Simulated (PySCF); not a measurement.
**Si2GeH10N2O**

Si2GeH10N2O is a small molecule, neutral, singlet. The structure, one conformer, was relaxed in the gas phase by PBE0-D3(BJ)/def2-SVP. No frequency run checks that it is a minimum.

SMILES: [OH][GeH]([NH][SiH3])[NH][SiH3]

Coordinates in Å:
```
Ge1     1.013    0.563    0.317
N2     -0.807    0.642    0.429
Si3    -1.841    0.235    1.767
N4      1.410   -0.561   -1.053
Si5     0.299   -1.695   -1.761
O6      1.741    2.097   -0.208
H7      1.540    0.154    1.701
H8     -1.256    0.970   -0.423
H9     -2.634    1.409    2.253
H10    -0.956   -0.240    2.872
H11    -2.815   -0.846    1.419
H12     2.255   -0.333   -1.568
H13     1.074   -2.579   -2.685
H14    -0.339   -2.527   -0.697
H15    -0.805   -1.063   -2.555
H16     1.730    2.773    0.478
```

Shieldings: GIAO PBE0/pcSseg-1. Shifts are against computed references at the same level: H TMS (σ 31.27 ppm), Si TMS (σ 352.0 ppm). Core levels by delta-SCF with SCAN, pcX-2 on the ionised atom and pcseg-1 elsewhere, spin-free X2C (2p3/2 is the spin-free 2p value less a third of a first-order spin-orbit splitting); from the vacuum level, for chosen atoms.

**Question.** Give the NMR and core-level values of the distinct atoms.

**Answer.** 
| atoms | bonded to | σ (ppm) | δ (ppm) | core level (eV) |
| --- | --- | --- | --- | --- |
| Ge1 | 2 N + 1 O + 1 H | 1296.7 | - | - |
| N2 | 1 Ge + 1 Si + 1 H | 238.2 | - | 1s 404.11 |
| Si3 | 1 N + 3 H | 407.1 | -55.1 | 2p3/2 107.01 |
| N4 | 1 Ge + 1 Si + 1 H | 252.6 | - | 1s 404.01 |
| Si5 | 1 N + 3 H | 408.1 | -56.1 | 2p3/2 106.90 |
| O6 | 1 Ge + 1 H | 278.3 | - | 1s 537.91 |
| H7 | 1 Ge | 25.77 | 5.49 | - |
| H8 | 1 N | 31.09 | 0.18 | - |
| H9 H10 H11 | 1 Si | 26.52 | 4.75 | - |
| H12 | 1 N | 31.19 | 0.08 | - |
| H13 H14 H15 | 1 Si | 26.59 | 4.68 | - |
| H16 | 1 O | 30.49 | 0.78 | - |

Values are those of this one static structure, with the three H of a rotating XH3 group averaged; atoms that internal rotation interchanges would show their mean in an NMR spectrum.

**Question.** By CAM-B3LYP/def2-SVPD (TDDFT singlets, Tamm-Dancoff triplets, ionisation by delta-SCF), where does absorption start, and what does vertical ionisation take?

**Answer.** The lowest singlet lies at 6.48 eV (f 0.014), the strongest of the first 6 at 7.54 eV (f 0.049), the lowest triplet at 6.10 eV; vertical ionisation takes 9.50 eV.

Shieldings and excitations lack spin-orbit coupling, which matters at and next to atoms heavier than Zn.

Run times: 3 timed runs behind this (inputs of 16 atoms) needed 29 s to 3.6 min of wall time each, on one thread of Intel Xeon Platinum 8488C. Of these: PBE0/pcSseg-1 NMR shielding, 29 s; TDDFT CAM-B3LYP/def2-SVPD, 3.6 min. The times give a sense of scale, and aren't a controlled comparison. The hosts were shared with other jobs, which can slow a run.
